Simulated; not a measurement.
H$_{3}$BClN, singlet, at a GFN2-xTB geometry.

Here is a job for the program.
Input:
```yaml
crystal:
  periodic: [false, false, false]
  atoms:
    - {symbol: B, position_ang: [-0.74207550, -0.14545416, 0.16847328]}
    - {symbol: H, position_ang: [-1.48423177, -0.77356190, 0.81849369]}
    - {symbol: Cl, position_ang: [0.95718618, -0.37189337, 0.34091595]}
    - {symbol: N, position_ang: [-1.19154924, 0.78601962, -0.74671519]}
    - {symbol: H, position_ang: [-2.16362114, 0.98184994, -0.91150417]}
    - {symbol: H, position_ang: [-0.57308996, 1.33903266, -1.31792067]}
basis:
  gaussian:
    orbitals: aug-cc-pVDZ
magnetization: {spin_polarized: false}
correlation: {method: mp2}
```

Problem. What MP2 correlation energy does MP2/aug-cc-pVDZ give?

Solution. -0.4148 Eh

Problem. What is the computed total energy (MP2/aug-cc-pVDZ)?

Solution. -540.9017 Eh

Problem. What number of basis functions does MP2/aug-cc-pVDZ give?

Solution. 100
